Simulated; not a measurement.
Born–Oppenheimer molecular dynamics of C$_{2}$H$_{7}$AlBF (12 atoms, charge 0, multiplicity 1). It starts from a relaxed structure.

Theory: UKS B3LYP-D4/STO-3G.

```
ensemble        : NVT, Nosé–Hoover chain
time step       : 0.25 fs
steps asked     : 148
set temperature : 200 K
thermostat      : time constant 20 fs, chain length 3
seed            : 942895
```

First frame:

```xyz
12
Properties=species:S:1:pos:R:3
C -1.197 0.730 -0.390
C 0.015 -0.259 -0.387
Al 0.164 -1.204 1.296
B 1.401 0.410 -0.636
F 1.595 1.702 -0.438
H -1.057 1.529 0.356
H -2.149 0.225 -0.158
H -1.321 1.218 -1.371
H -0.138 -1.046 -1.144
H 0.679 -2.612 1.304
H -0.250 -0.506 2.558
H 2.336 -0.242 -0.955
```

Task: What does the run give?

Result: All steps were run.

```
steps done                                               : 148
time covered                                             : 37 fs
mean temperature over the second half                    : 144 K
spread of the potential energy over the second half      : 4.2 meV per atom
mean potential energy of the second half above the start : 14.9 meV per atom
```

The conserved energy stayed within 0.039 meV per atom of its start (net change 0.036 meV per atom), so the integration is sound. The mean temperature of the second half is 28 % below the set value. A run of 0.037 ps of so small a system gives no equilibrium averages. Limits of this set-up: minimal basis.

Task: What happens to the structure?

Result: The same pairs are bonded in the first frame and the last. Pairs count as bonded within 1.25 times the sum of covalent radii (0.12 Å more for H–H). This is one draw of velocities; another would differ in detail.

Task: How do temperature and energy run in time?

Result: 
```json
{"time (fs)": "0", "T (K)": "200", "potential energy less start (eV)": "0.000", "conserved less start (meV/atom)": "0.00"}
{"time (fs)": "1", "T (K)": "181", "potential energy less start (eV)": "0.024", "conserved less start (meV/atom)": "0.01"}
{"time (fs)": "2", "T (K)": "142", "potential energy less start (eV)": "0.075", "conserved less start (meV/atom)": "0.02"}
{"time (fs)": "3", "T (K)": "113", "potential energy less start (eV)": "0.113", "conserved less start (meV/atom)": "0.03"}
{"time (fs)": "4", "T (K)": "105", "potential energy less start (eV)": "0.124", "conserved less start (meV/atom)": "0.02"}
{"time (fs)": "5", "T (K)": "104", "potential energy less start (eV)": "0.126", "conserved less start (meV/atom)": "0.01"}
{"time (fs)": "6", "T (K)": "90", "potential energy less start (eV)": "0.146", "conserved less start (meV/atom)": "0.01"}
{"time (fs)": "7", "T (K)": "64", "potential energy less start (eV)": "0.181", "conserved less start (meV/atom)": "0.02"}
{"time (fs)": "8", "T (K)": "51", "potential energy less start (eV)": "0.199", "conserved less start (meV/atom)": "0.03"}
{"time (fs)": "9", "T (K)": "61", "potential energy less start (eV)": "0.187", "conserved less start (meV/atom)": "0.02"}
{"time (fs)": "10", "T (K)": "77", "potential energy less start (eV)": "0.168", "conserved less start (meV/atom)": "0.01"}
{"time (fs)": "11", "T (K)": "80", "potential energy less start (eV)": "0.167", "conserved less start (meV/atom)": "0.01"}
{"time (fs)": "12", "T (K)": "76", "potential energy less start (eV)": "0.175", "conserved less start (meV/atom)": "0.02"}
{"time (fs)": "13", "T (K)": "81", "potential energy less start (eV)": "0.172", "conserved less start (meV/atom)": "0.02"}
{"time (fs)": "14", "T (K)": "99", "potential energy less start (eV)": "0.153", "conserved less start (meV/atom)": "0.02"}
{"time (fs)": "15", "T (K)": "117", "potential energy less start (eV)": "0.135", "conserved less start (meV/atom)": "0.01"}
{"time (fs)": "16", "T (K)": "122", "potential energy less start (eV)": "0.136", "conserved less start (meV/atom)": "0.02"}
{"time (fs)": "17", "T (K)": "117", "potential energy less start (eV)": "0.148", "conserved less start (meV/atom)": "0.03"}
{"time (fs)": "18", "T (K)": "128", "potential energy less start (eV)": "0.140", "conserved less start (meV/atom)": "0.03"}
{"time (fs)": "19", "T (K)": "158", "potential energy less start (eV)": "0.110", "conserved less start (meV/atom)": "0.02"}
{"time (fs)": "20", "T (K)": "176", "potential energy less start (eV)": "0.095", "conserved less start (meV/atom)": "0.01"}
{"time (fs)": "21", "T (K)": "161", "potential energy less start (eV)": "0.123", "conserved less start (meV/atom)": "0.02"}
{"time (fs)": "22", "T (K)": "128", "potential energy less start (eV)": "0.172", "conserved less start (meV/atom)": "0.03"}
{"time (fs)": "23", "T (K)": "112", "potential energy less start (eV)": "0.198", "conserved less start (meV/atom)": "0.04"}
{"time (fs)": "24", "T (K)": "129", "potential energy less start (eV)": "0.181", "conserved less start (meV/atom)": "0.03"}
{"time (fs)": "25", "T (K)": "160", "potential energy less start (eV)": "0.147", "conserved less start (meV/atom)": "0.01"}
{"time (fs)": "26", "T (K)": "172", "potential energy less start (eV)": "0.137", "conserved less start (meV/atom)": "0.01"}
{"time (fs)": "27", "T (K)": "161", "potential energy less start (eV)": "0.158", "conserved less start (meV/atom)": "0.03"}
{"time (fs)": "28", "T (K)": "152", "potential energy less start (eV)": "0.174", "conserved less start (meV/atom)": "0.03"}
{"time (fs)": "29", "T (K)": "164", "potential energy less start (eV)": "0.163", "conserved less start (meV/atom)": "0.03"}
{"time (fs)": "30", "T (K)": "179", "potential energy less start (eV)": "0.149", "conserved less start (meV/atom)": "0.01"}
{"time (fs)": "31", "T (K)": "172", "potential energy less start (eV)": "0.162", "conserved less start (meV/atom)": "0.02"}
{"time (fs)": "32", "T (K)": "148", "potential energy less start (eV)": "0.197", "conserved less start (meV/atom)": "0.03"}
{"time (fs)": "33", "T (K)": "126", "potential energy less start (eV)": "0.228", "conserved less start (meV/atom)": "0.03"}
{"time (fs)": "34", "T (K)": "118", "potential energy less start (eV)": "0.241", "conserved less start (meV/atom)": "0.03"}
{"time (fs)": "35", "T (K)": "115", "potential energy less start (eV)": "0.249", "conserved less start (meV/atom)": "0.02"}
{"time (fs)": "36", "T (K)": "100", "potential energy less start (eV)": "0.270", "conserved less start (meV/atom)": "0.02"}
{"time (fs)": "37", "T (K)": "80", "potential energy less start (eV)": "0.299", "conserved less start (meV/atom)": "0.04"}
```

Run time: 8.3 min on 1 thread of Arm Neoverse V1, on a shared host, peak memory 0.13 GiB.
